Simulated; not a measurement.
Results of a calculation; reference values are marked as such.
All-electron atom: Zr4+ in [Kr].

Level of theory: scalar-relativistic Kohn-Sham, exchange-only PBE, spin-unpolarised, spherical densities, point nucleus (a radial shooting solver on a logarithmic mesh with Libxc functionals).

Energy parts (eV):
| part | energy |
|---|---|
| total | -97793.752 |
| kinetic | 100605.626 |
| electron-nucleus | -234042.170 |
| Hartree | 38658.888 |
| exchange | -3016.096 |

Orbitals (lengths in bohr, moments of r in powers of bohr; r(max) is where P^2 peaks; r(90%) holds 90 % of the orbital's charge):
orbital	occ.	eigenvalue (eV)	r(90%)	<r^2>	r(max)	<r^4>
1s	2	-17867.89	0.0664	0.001853	0.02414	8.871e-06
2s	2	-2511.780	0.251	0.03117	0.1370	0.001674
2p	6	-2244.492	0.231	0.02455	0.1095	0.001202
3s	2	-445.9078	0.679	0.2410	0.4081	0.09047
3p	6	-358.8602	0.700	0.2488	0.4022	0.1018
3d	10	-216.0306	0.727	0.2473	0.3471	0.1210
4s	2	-94.1783	1.73	1.602	1.070	3.836
4p	6	-71.4413	1.94	1.983	1.163	6.072
4d	0	-39.3553	2.64	3.487	1.449	20.11
5s	0	-33.0803	3.84	8.233	2.566	94.65
5p	0	-26.8895	4.34	10.48	2.890	154.5

The highest occupied level is 4p at -71.441 eV. For comparison, the ionisation energy in NIST's Atomic Spectra Database is 80.35 eV (semi-empirical). In exact Kohn-Sham theory the highest level is minus the ionisation energy, but local and semilocal functionals leave it too shallow, through self-interaction and a potential that decays too fast; potentials with the right tail come closer.

Cost: the run behind this took 0.12 s on one thread (processor not recorded).
